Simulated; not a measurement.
The gradient vanishes at this geometry of fluoroethane.

```xyz
8

C      0.7621     0.1809    -0.0078
C     -0.7408    -0.0942    -0.0466
F     -1.0459    -1.2604     0.6820
H      1.2491    -0.6060     0.5842
H      1.2103     0.1705    -1.0101
H      0.9939     1.1452     0.4636
H     -1.1055    -0.2584    -1.0723
H     -1.3233     0.7226     0.4068
```
Charge 0, spin multiplicity 1.

Question: Minimum or saddle, according to PBE/def2-TZVP, restricted?

Answer: First-order saddle, 253i cm⁻¹. Vibrational wavenumbers (cm⁻¹): 253i, 438, 830, 876, 1014, 1069, 1136, 1228, 1336, 1378, 1436, 1439, 1468, 2970, 2988, 3010, 3062, 3062. The lowest imaginary mode moves mainly H6, H5, H4. Stepping along it and relaxing lowers the energy by 3.15 kcal/mol: the bonds are kept (that point against this one: another conformation, F–C–C–H torsions 60/180° against 0/119°), and the point group is then Cs (minimum).
